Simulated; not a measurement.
Molecule: CH$_{7}$BN$_{2}$O, net charge 0, singlet state. 
Structure (B3LYP-D3(BJ)/def2-TZVP minimum search):
SMILES: NB(OC)N
```xyz
12

C      1.9003     0.2423    -0.1613
O      0.7962    -0.4281     0.4031
B     -0.5029    -0.0908     0.0664
N     -0.7934     0.9468    -0.8639
N     -1.5283    -0.8389     0.7021
H      1.9302     0.1280    -1.2507
H      2.8078    -0.1957     0.2537
H      1.8924     1.3111     0.0807
H     -1.7289     1.2048    -1.1198
H     -0.0889     1.4901    -1.3266
H     -1.3079    -1.5679     1.3561
H     -2.5095    -0.6994     0.5502
```
Charge 0, spin multiplicity 1.

Basis-set convergence of Hartree-Fock and MP2 correlation energies (hartree) with the program. Correlated levels leave the core frozen unless marked. Spin-orbit coupling is left out. No relativistic terms.

```csv
basis,functions,E(HF),"E(corr, MP2)"
aug-cc-pVDZ,178,-250.55704,-0.79148
aug-cc-pVTZ,391,-250.62357,-0.95611
aug-cc-pVQZ,722,-250.63946,-1.01356
```

Extrapolating the two largest sets (X = 3 and 4) as X^-3: E(corr) = (64·(-1.01356) - 27·(-0.95611))/37 = -1.0555 Eh, an estimate of the basis-set limit. The largest set recovers 96.0 % of it, the smallest 75.0 %.
